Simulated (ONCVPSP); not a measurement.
What one change does to a pseudopotential (curium, ONCV)

ONCVPSP 4.0.1 input, shortened (lines: element, Z, core and valence counts, functional; n l f; lmax; l rc ep ncon nbas qcut; lloc lpopt rc5 dvloc0; l nproj debl; icmod fcfact rcfact), PBE, scalar-relativistic:

```
  Cm 96.00   13    6        4      upf
    1    0    2.00
    2    0    2.00
    2    1    6.00
    3    0    2.00
    3    1    6.00
    3    2   10.00
    4    0    2.00
    4    1    6.00
    4    2   10.00
    4    3   14.00
    5    0    2.00
    5    1    6.00
    5    2   10.00
    5    3    7.00
    6    0    2.00
    6    1    6.00
    6    2    1.00
    7    0    1.75
    7    1    0.25
    3
    0    2.15    0.00    4    7    4.60
    1    3.05    0.00    5    8    5.30
    2    4.00    0.00    4    9    4.10
    3    1.50    0.00    4    9   12.50
    4    5    1.00    0.00
    0    2    3.40
    1    2    0.90
    2    2    0.70
    3    1    2.20
    1    0.30    0.00
```

All-electron outer shells of the reference configuration (PBE, scalar-relativistic, ld1.x):

```tsv
shell	level (eV)	outermost node (bohr)	outermost maximum (bohr)
5p	-247.90	0.38	0.65
5d	-121.45	0.40	0.73
6s	-56.47	0.72	1.23
6p	-26.36	0.82	1.49
5f	-7.21	0.40	0.91
7s	-4.79	1.60	3.23
6d	-2.32	0.98	2.25
7p	-1.31	2.06	4.76
```

Change: all radii but the core radius scaled by about 1.19 (s 2.56, p 3.64, d 4.76, f 1.78 bohr); local potential polynomial inside 1.20 bohr (lpopt 5, dvloc0 0 Ha).

Cutoffs: the cutoffs (Ha) at which the residual kinetic energy of the hardest occupied pseudo-wave falls to 1 and 0.1 mHa per electron; they do not see the model core or the augmentation charge, which bear on the density cutoff. Errors are all-electron minus pseudo energies relative to the spin-unpolarised reference configuration.

Q: Predict the effect on cutoff, ghosts and configuration errors.

A: The potential gets softer (56 Ha and 63 Ha → 48 Ha and 55 Ha); the bound ghosts move from d, p, s to p, s; the lowest positive-energy flag moves from none to d at 23.0 eV; of the 4 tests that both files solve, the error grows in 2 and shrinks in 0 by more than 15 % and 0.3 meV (median size 10.4 → 15.7 meV). A larger radius leaves more room for a smooth pseudo-wave, so fewer plane waves are needed.

```csv
quantity,base,changed
"cutoff, loose",56 Ha,48 Ha
"cutoff, tight",63 Ha,55 Ha
loose cutoff by channel,"s 9.3 Ha, p 5.7 Ha, d 4.9 Ha, f 56 Ha","s 6.9 Ha, p 6.1 Ha, d 4.3 Ha, f 48 Ha"
bound ghosts,"s, p, d","s, p"
GHOST(+) flags under 300 eV,none,d at 23.0 eV
"error for 5f7 6s2 6p6 6d1 7s2 7p0, meV [ΔE -0.86 eV]",+0.5,+0.4
"error for 5f7 6s2 6p6 6d1 7s1 7p0, meV [ΔE 6.28 eV]",-4.4,-5.6
"error for 5f7 6s2 6p6 6d1 7s0 7p0, meV [ΔE 19.11 eV]",-16,-26
"error for 5f8 6s2 6p6 6d0 7s1 7p0, meV [ΔE 2.15 eV]",-79,-72
"rms error of d²Exc/dni dnj with the model core, mHa",1.05,1.36
```

 A true bound ghost makes a file unfit for plane-wave use even where its test errors are small: the radial tests pick states by their node count and pass the ghost by.

Of two timed runs behind this, the shorter took 5.5 s of wall time and the longer 5.9 s, on one thread (processor not recorded).
